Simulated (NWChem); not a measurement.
GaH$_{4}$OF; SMILES of its parts O.[F][GaH2]

```xyz
7

Ga     0.4244    -0.3835     0.0000
H      1.0683    -0.6010     1.4189
H      1.0683    -0.6010    -1.4189
F     -1.3764    -0.4814     0.0000
O     -0.1300     1.7065     0.0000
H     -1.0975     1.5944     0.0000
H      0.1250     2.6389     0.0000
```
Atoms are numbered in this order, from 1.

This is a stationary point of B3LYP/6-31G* (spherical d) (NWChem), point group Cs. B3LYP is NWChem's, with the RPA form of VWN correlation.

Task: Is it a minimum? If not, what does it relax to?

Result: No. It has an imaginary frequency of 441i cm⁻¹. Following that mode (on a finer grid) lowers the energy by 3.8 kcal/mol and ends, with real frequencies alone, at point group C1:
```xyz
7

Ga     0.4098    -0.2996     0.0278
H      0.9681    -0.6975     1.4382
H      1.0980    -0.3521    -1.3895
F     -1.4043    -0.3682    -0.0728
O     -0.1179     1.7996     0.1838
H     -1.0476     1.4731     0.1269
H      0.0556     2.2554    -0.6576
```
